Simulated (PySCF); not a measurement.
Al2(mu-H)2(F)4 (Al2F4H2), SMILES [F][AlH][F].[F][AlH][F] (of the two monomers; the molecule is their bridged dimer), neutral, multiplicity 1.

Geometry optimised at B3LYP-D3(BJ)/def2-SVP. The isomer is the one that the SMILES or the coordinates give; other isomers of the formula were not compared.

The numbers are results of PySCF 2.14.0 with TDA-LC-ωPBE/def2-SVPD, not measurements.

Vertical excitations.  State labels are in the subgroup D2h.

| state | symmetry | energy (eV) | λ (nm) | f | main pairs |
|---|---|---|---|---|---|
| S1 | B2g | 8.00 | 155 | 0.000 | HOMO→LUMO 89 % |
| S2 | B1g | 8.55 | 145 | 0.000 | HOMO→LUMO+2 93 % |
| S3 | B3u | 9.21 | 135 | 0.076 | HOMO→LUMO+1 71 % |
| S4 | B2u | 9.53 | 130 | 0.013 | HOMO−1→LUMO 72 % |
| S5 | B3g | 9.63 | 129 | 0.000 | HOMO−3→LUMO 71 %, HOMO−1→LUMO+1 12 % |
| S6 | Au | 9.70 | 128 | 0.000 | HOMO−5→LUMO 73 %, HOMO−4→LUMO+1 12 % |
| S7 | B1g | 9.75 | 127 | 0.000 | HOMO−4→LUMO 73 % |
| S8 | B1u | 9.77 | 127 | 0.233 | HOMO−2→LUMO 74 % |
| S9 | Ag | 10.04 | 123 | 0.000 | HOMO−6→LUMO 69 %, HOMO−2→LUMO+1 11 % |
| S10 | B1u | 10.30 | 120 | 0.493 | HOMO→LUMO+3 80 % |
| T1 | B2g | 6.99 | 177 | 0 | HOMO→LUMO 79 % |
| T2 | B1g | 7.88 | 157 | 0 | HOMO→LUMO+2 90 % |
| T3 | B1u | 8.34 | 149 | 0 | HOMO→LUMO+3 53 %, HOMO−2→LUMO 22 % |
| T4 | B3u | 8.42 | 147 | 0 | HOMO→LUMO+1 57 %, HOMO→LUMO+5 26 % |
Triplets are in the Tamm–Dancoff approximation.
